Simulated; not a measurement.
Reactions of CH₇GaOSi (`[OH][GaH][CH2][SiH3]`).

Calculated with an electronic-structure code (gas phase, PBE0-D4/def2-TZVP geometries, no zero-point term in ΔE). CCSD(T)/CBS is the MP2 limit (def2-TZVPP, def2-QZVPP) plus CCSD(T) − MP2 in def2-TZVPP, frozen cores. This one scheme is used for every species. DFT in def2-TZVPP. For Br, Ga outer-core shells are correlated without core-valence functions, which leaves a few kJ/mol of doubt a bond. Scalar relativity is left out up to krypton. One conformer a species, not always the lowest. Close contacts that the SMILES don't draw, and that count in the energies: Br···B 2.28 Å in `BC(F)Br`.

```tsv
reaction	PBE-D4 (kJ/mol)	MP2/CBS(def2) (kJ/mol)	CCSD(T)/CBS(def2) (kJ/mol)
`[OH][GaH][CH2][SiH3]` + CH₃OH → `C[O][GaH][OH]` + `C[SiH3]`	-56	-56	-56
`[OH][GaH][CH2][SiH3]` + `BC[SiH2]S` → `[SiH3][CH2][GaH][SH]` + `BC[SiH2]O`	-59	-66	-66
`[OH][GaH][CH2][SiH3]` + `BC(F)Br` → `[OH][GaH][Br]` + `BC(F)C[SiH3]`	-104	-120	-121
`[OH][GaH][CH2][SiH3]` + `OCS` → `OCSC[SiH3]` + `[OH][GaH2]`	31	42	43
`[OH][GaH][CH2][SiH3]` + H₂ → `[OH][GaH2]` + `C[SiH3]`	-16	-4	-11
`[OH][GaH][CH2][SiH3]` + CH₃OH → `CO[CH2][GaH][OH]` + SiH₄	96	116	108
`[OH][GaH][CH2][SiH3]` + `C[O][Al]([CH3])[OH]` → `[CH3][Al]([OH])[SiH3]` + `CO[CH2][GaH][OH]`	207	258	240
`[OH][GaH][CH2][SiH3]` + `O[SiH2]O` → `O[SiH2]OC[SiH3]` + `[OH][GaH2]`	118	142	131
`[OH][GaH][CH2][SiH3]` + `[SiH3]C(Cl)Cl` → `[OH][GaH][Cl]` + `[SiH3]CC([SiH3])Cl`	-146	-150	-149
```

Largest T1 diagnostic: 0.015, for `[OH][GaH2]`.

Wall-clock times of runs on species here: PBE0-D4/def2-TZVP vibrational analysis (18 runs), 0.15 s to 5.4 min each. They ran on 2 to 4 threads of various AMD EPYC, Arm Neoverse and Intel Xeon processors (where recorded), plus one NVIDIA H100 GPU for one of the runs. Some shared hosts and GPUs; development build.
